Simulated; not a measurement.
Program: an electronic-structure code. Geometries: PBE0-D4/def2-TZVP. ΔE: electronic, gas phase. CBS: MP2 limit from def2 TZ/QZ plus the TZ coupled-cluster correction, frozen cores. Functionals use def2-TZVPP. B3LYP here is the variant with VWN-RPA as its local correlation; programs differ in this. def2 core potentials past Kr. For In outer-core shells are correlated without core-valence functions, which leaves a few kJ/mol of doubt a bond. Each species was taken in one conformer, which may not be the lowest.

Reaction (formal exchange of groups at the In–C bond): `[CH3][InH][CH2]F` + `C=C=COC` → `C=C=C[O][InH][CH3]` + `CCF`

`[CH3][InH][CH2]F`:

```xyz
10

C    -1.319    1.290   -0.392
In   -0.051    0.075    0.846
C     1.336   -1.322   -0.104
F     1.233   -1.264   -1.494
H    -2.368    1.101   -0.153
H    -1.121    2.347   -0.206
H    -1.148    1.074   -1.446
H    -0.073    0.152    2.578
H     1.136   -2.354    0.204
H     2.374   -1.099    0.165
```

`C=C=COC`:

```xyz
11

C     0.391   -2.016    0.200
C    -0.342   -0.948    0.332
C    -1.117    0.093    0.488
O    -0.851    1.371    0.129
C     0.406    1.571   -0.477
H     0.336   -2.640   -0.688
H     1.087   -2.330    0.974
H    -2.096    0.001    0.947
H     0.476    2.632   -0.708
H     0.494    0.983   -1.397
H     1.216    1.282    0.201
```

`C=C=C[O][InH][CH3]`:

Z-matrix (Å, degrees):
```
In
O 1 2.107
C 1 2.131 2 108.8
C 1 2.737 2 28.1 3 92.7
C 1 2.685 2 56.3 3 93.8
H 1 1.707 2 110.0 3 -168.4
H 3 1.090 1 108.4 2 30.5
H 3 1.090 1 111.1 2 151.0
H 3 1.091 1 110.1 2 -88.6
H 4 1.091 1 165.5 2 -9.0
C 5 1.314 1 92.9 2 177.4
H 11 1.090 5 122.0 1 -93.6
H 11 1.091 5 122.1 1 90.0
```

`CCF`:

Z-matrix (Å, degrees):
```
C
C 1 1.504
H 1 1.092 2 110.8
H 1 1.093 2 109.9 3 119.7
H 1 1.091 2 110.8 3 -120.6
F 2 1.386 1 110.1 3 60.3
H 2 1.094 1 111.6 3 179.4
H 2 1.094 1 111.6 3 -58.8
```

Q: Is it downhill or uphill in electronic energy at CCSD(T)/CBS, and by how much? (An estimate is asked.)

A: Computed: Downhill: ΔE = -1.71 eV.

Q: What do these levels give: PBE-D4, B3LYP-D4, ωB97M-V, B2PLYP, PBE, PBE0, B3LYP, HF/def2-TZVPP, MP2/def2-TZVPP, MP2/def2-QZVPP, SCS-MP2/def2-QZVPP, HF/CBS(def2)? (Best estimate.)

A: The calculation gave: PBE-D4 -1.54, B3LYP-D4 -1.54, ωB97M-V -1.56, B2PLYP -1.58, PBE -1.50, PBE0 -1.53, B3LYP -1.47, HF/def2-TZVPP -1.54, MP2/def2-TZVPP -1.72, MP2/def2-QZVPP -1.77, SCS-MP2/def2-QZVPP -1.70, HF/CBS(def2) -1.54 eV.

Largest T1 diagnostic among the species: 0.015.

In def2-TZVPP, CCSD(T) changes the Hartree–Fock value by −0.08 eV (the triples alone add −0.04 eV) and MP2 changes it by −0.18 eV. From PBE to PBE0 (25 % exact exchange), in def2-TZVPP and without D4, ΔE moves by −0.03 eV. The D4 term adds −0.07 eV with B3LYP and −0.04 eV with PBE0; it sums over pairs of atoms, weighted by their polarisabilities, and B3LYP, whose exchange is more repulsive, gets the larger term.

Wall-clock times of runs on species here (8 to 13 atoms): PBE0-D4/def2-TZVPP single point (4 runs), 1.6 to 8.1 s each on 2 to 4 threads, plus one NVIDIA H100 GPU for one of the runs; B97M-V/def2-TZVPP single point (2 runs), 5.5 to 9.5 s each on 2 threads, plus one NVIDIA H100 GPU for one of the runs; MP2/def2-QZVPP single point (4 runs), 9.5 to 24 s each on 2 to 4 threads, plus one NVIDIA H100 GPU for one of the runs; PBE0-D4/def2-TZVP vibrational analysis (2 runs), 30 s to 2.2 min each on 2 threads, plus one NVIDIA H100 GPU for one of the runs. They ran on various AMD EPYC and Arm Neoverse processors (where recorded). Some hosts and some GPUs were shared with other jobs. The program was a development build.
